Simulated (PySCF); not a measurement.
A series of substituents X on one scaffold: acetyl-X. Gas-phase values, no solvent. One relaxed conformer stands for each flexible species; it need not be the lowest. Strings in code marks are SMILES.

Method: PBE-D3(BJ)/def2-TZVP // B3LYP-D3(BJ)/def2-TZVP (PySCF 2.14.0). Excitations are Tamm–Dancoff values on a coarser integration grid. The basis has no diffuse functions, so Rydberg states are missing or too high.

```csv
species,HOMO (eV),LUMO (eV),S1–T1 gap (TDA) (eV),S1 oscillator strength
X = cyano,(withheld),-3.57,0.61,(withheld)
X = silyl,-5.50,-2.37,0.71,0.002
X = methylthio,-6.12,-1.55,(withheld),(withheld)
X = vinyl (`C=CC(C)=O` (C–C–C–O torsion 0°)),-5.71,-2.68,0.43,0.000
X = siloxy (`O=C(C)O[SiH3]` (O–C–O–Si torsion 0°)),(withheld),-1.22,0.54,0.001
X = thioformyl (`CC(=O)C=S` (O–C–C–S torsion 180°)),-5.68,-4.44,(withheld),0.000
```

Question: Complete the blanks.

Answer: 
- X = cyano, HOMO (eV): -7.07
- X = cyano, S1 oscillator strength: 0.000
- X = methylthio, S1–T1 gap (TDA) (eV): 0.58
- X = methylthio, S1 oscillator strength: 0.000
- X = siloxy (`O=C(C)O[SiH3]` (O–C–O–Si torsion 0°)), HOMO (eV): -6.58
- X = thioformyl (`CC(=O)C=S` (O–C–C–S torsion 180°)), S1–T1 gap (TDA) (eV): 0.51
